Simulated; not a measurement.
The numbers below are computed, except where a source is named.
Q: The meitnerium ion Mt22+ is in [Hg] 5f(5/2: 6, 7/2: 1). Code: a radial shooting solver on a logarithmic mesh with Libxc functionals. Model: Dirac Kohn-Sham, BLYP, spin-unpolarised, spherical densities, finite nucleus; Fermi nuclear charge, rms radius of each element as measured or else 0.836 A^(1/3) + 0.57 fm. Sub-shells are occupied by j as written (lower j first in brackets). One electron is removed from 6s1/2, 5f7/2, 5f5/2, 5d5/2 in turn, with full relaxation. Which removal costs least, and what does each cost?

A: 5f7/2 531.19 eV; 5f5/2 538.11 eV; 6s1/2 559.29 eV; 5d5/2 718.49 eV. The 5f7/2 electron leaves first.

Time and hardware: 5 timed runs behind this took 0.2 to 0.23 s of wall time each (median 0.21 s), on one thread (processor not recorded).
